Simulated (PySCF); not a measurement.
# What settings do to a single point of Cm(OH)3

The sound run of Cm(OH)3 (octet) uses PySCF 2.14.0, UKS PBE0, Cm Stuttgart RSC 1997 with ECP60, O def2-SVP, H def2-SVP; non-relativistic Hamiltonian with scalar-relativistic core potentials where named; density fitting; no spin-orbit coupling, grid (50, 194), threshold 1e-8 Eh and 55 cycles, at the relaxed geometry:

```xyz
7

Cm    0.0000    0.0000   -0.7140
O     1.9645    0.0000   -0.0140
H     2.7028    0.0000    0.5937
O    -0.9822    1.7013   -0.0140
H    -1.3514    2.3407    0.5937
O    -0.9822   -1.7013   -0.0140
H    -1.3514   -2.3407    0.5937
```

There Cm1 has a Mulliken charge of 1.02 e and the dipole about the centre of mass is 1.75 D. Each run below changes one thing and starts from free metal ions and neutral atoms unless it says otherwise; with 55 cycles, smearing, a level shift and second-order steps follow where DIIS fails, and their cycles count. Energy shifts count from the sound run. On f atoms grids over 110 angular points are at least (60, 302).

```tsv
change	outcome	cycles	energy shift (eV)	largest force component (eV/Å)	charge on Cm1 (e)	dipole about the centre of mass (D)
all coordinates × 1.12	not converged	170	–	–	–	–
```

(1) One further run converged with energy shift (eV) 219.28, largest force component (eV/Å) 1118.74, charge on Cm1 (e) 0.81, dipole about the centre of mass (D) 3.22. Which change was it?
A. grid (30, 86)
B. start from a density of up to 30 smeared cycles (not counted)
C. O2 put 0.8 Å from Cm1, limit 79 cycles

(2) And the other changes listed?

Unsound on purpose, so not properties of the compound: O2 put 0.8 Å from Cm1, limit 79 cycles.

Started from ions, an open shell can land on another state than the sound run's, and that then enters the shifts.

Forces carry noise of the integration grid, about 0.01 to 0.03 eV/Å.

Open shells may have lower solutions than the one found. No other spin state of this charge was computed.

## Answers

(1) C.

(2) 
| change | outcome | cycles | energy shift (eV) | largest force component (eV/Å) | charge on Cm1 (e) | dipole about the centre of mass (D) |
| --- | --- | --- | --- | --- | --- | --- |
| start from a density of up to 30 smeared cycles (not counted) | converged | 7 | 0.0000 | 0.01 | 1.02 | 1.75 |
| grid (30, 86) | converged | 19 | -0.0088 | 0.39 | 1.02 | 1.74 |

Run times: 6 timed runs behind this (inputs of 7 atoms; 1 unconverged or failed) lasted 7.2 to 86 s of wall time each (median 25 s), on 4 threads of Arm Neoverse V2. The hosts were shared with other jobs, which can slow a run.
